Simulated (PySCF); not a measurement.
Problem. Write Cartesian coordinates for Mo(CO)6, `[O+]#[C-]->[Mo](<-[C-]#[O+])(<-[C-]#[O+])(<-[C-]#[O+])(<-[C-]#[O+])<-[C-]#[O+]` as optimised with PBE0-D3(BJ)/def2-SVP. (Singlet state.)

Solution. 
```xyz
13
C6MoO6 angstrom
Mo     0.0035   -0.0040    0.0018
C     -0.0179   -0.0152    2.0545
O     -0.0327   -0.0209    3.1956
C      0.0210    0.0091   -2.0508
O      0.0292    0.0176   -3.1920
C      2.0564   -0.0008    0.0206
O      3.1977    0.0005    0.0309
C     -2.0489   -0.0088   -0.0194
O     -3.1901   -0.0126   -0.0330
C      0.0004    2.0486    0.0135
O     -0.0026    3.1898    0.0205
C      0.0065   -2.0571   -0.0079
O      0.0080   -3.1982   -0.0122
```

Any rigid rotation of these coordinates is as good. Atoms count from 1 in this order. All 6 C–O bonds measure 1.141 Å. Mo1 (molybdenum bonded to 6 C) is octahedral (the three widest angles are 179.9°, 179.9° and 179.9°, the others run from 89.9° to 90.1°). All 6 C–Mo bonds measure 2.053 Å.

Bonds between heavy atoms (Å): Mo1–C2 2.053, Mo1–C4 2.053, Mo1–C6 2.053, Mo1–C8 2.053, Mo1–C10 2.053, Mo1–C12 2.053, C2–O3 1.141, C4–O5 1.141, C6–O7 1.141, C8–O9 1.141, C10–O11 1.141, C12–O13 1.141.

Theory: PySCF 2.14.0, PBE0-D3(BJ)/def2-SVP geometry optimisation, gas phase, def2 core potentials past Kr.

Point group: Oh (every atom within 0.08 Å of its image). PBE0-D3(BJ)/def2-SVP frequencies: not computed here.

Timing: the PBE0-D3(BJ)/def2-SVP geometry optimisation behind this (13 atoms in its input) needed 4.2 min of wall time on one thread of Intel Xeon 6975P-C, with a peak memory of 0.96 GiB. The host was shared with other jobs.
